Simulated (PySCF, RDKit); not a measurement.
Relaxed torsion scan: SMILES CC(C)(C)[SiH2][SiH2]S (C4H14SSi2). Scanned: dihedral C2–Si5–Si6–S7; all other coordinates were relaxed at GFN2-xTB. GFN2-xTB can order the conformers of Si and Ge chains otherwise than DFT does. Points at φ and −φ are mirror images. Heavy atoms are numbered in the order of the SMILES CC(C)(C)[SiH2][SiH2]S, hydrogens after them in the order of the atoms that carry them; the mirror image has the same energies with the sign of each dihedral reversed.

Levels of theory: RKS-M06-2X/6-31G* = restricted M06-2X/6-31G*, spherical d, density fitting // GFN2-xTB in PySCF 2.14.0; RKS-B3LYP/6-31G* = restricted B3LYP/6-31G*, spherical d, density fitting // GFN2-xTB (PySCF); MMFF94 // GFN2-xTB (RDKit).

Energies in kJ/mol, each method relative to its own lowest point.

```json
[
 {"φ / °": "-150", "RKS-M06-2X/6-31G*": "3.85", "RKS-B3LYP/6-31G*": "2.46", "MMFF94": "4.34"},
 {"φ / °": "-120", "RKS-M06-2X/6-31G*": "3.51", "RKS-B3LYP/6-31G*": "2.18", "MMFF94": "4.73"},
 {"φ / °": "-90", "RKS-M06-2X/6-31G*": "1.16", "RKS-B3LYP/6-31G*": "0.71", "MMFF94": "0.00"},
 {"φ / °": "-60", "RKS-M06-2X/6-31G*": "0.00", "RKS-B3LYP/6-31G*": "0.00", "MMFF94": "0.57"},
 {"φ / °": "-30", "RKS-M06-2X/6-31G*": "0.62", "RKS-B3LYP/6-31G*": "1.15", "MMFF94": "5.98"},
 {"φ / °": "0", "RKS-M06-2X/6-31G*": "2.56", "RKS-B3LYP/6-31G*": "2.80", "MMFF94": "9.16"},
 {"φ / °": "30", "RKS-M06-2X/6-31G*": "0.62", "RKS-B3LYP/6-31G*": "1.15", "MMFF94": "5.98"},
 {"φ / °": "60", "RKS-M06-2X/6-31G*": "0.00", "RKS-B3LYP/6-31G*": "0.00", "MMFF94": "0.57"},
 {"φ / °": "90", "RKS-M06-2X/6-31G*": "1.16", "RKS-B3LYP/6-31G*": "0.71", "MMFF94": "0.00"},
 {"φ / °": "120", "RKS-M06-2X/6-31G*": "3.51", "RKS-B3LYP/6-31G*": "2.18", "MMFF94": "4.73"},
 {"φ / °": "150", "RKS-M06-2X/6-31G*": "3.85", "RKS-B3LYP/6-31G*": "2.46", "MMFF94": "4.34"},
 {"φ / °": "180", "RKS-M06-2X/6-31G*": "3.92", "RKS-B3LYP/6-31G*": "2.48", "MMFF94": "1.92"}
]
```

MMFF94 has few fitted parameters for silicon.
